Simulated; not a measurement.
Input: A basis named .json is the Basis Set Exchange file of that set.

Input:
```yaml
crystal:
  periodic: [false, false, false]
  atoms:
    - {symbol: N, position_ang: [-0.00000000, -0.00000000, -1.05712003]}
    - {symbol: P, position_ang: [0.00000000, 0.00000000, 0.49332268]}
basis:
  gaussian:
    orbitals: cc-pV_Q+d_Z.json
hamiltonian:
  xc: pbe
total_charge: -1
magnetization: {spin_polarized: true, initial_magnetization: 1}
correlation: {method: rpa, electrons: outside_noble_gas}
```

Question: Predict the final energy.

Answer: -395.74712 Eh (RPA@PBE/cc-pV(Q+d)Z). The basis has 119 functions.
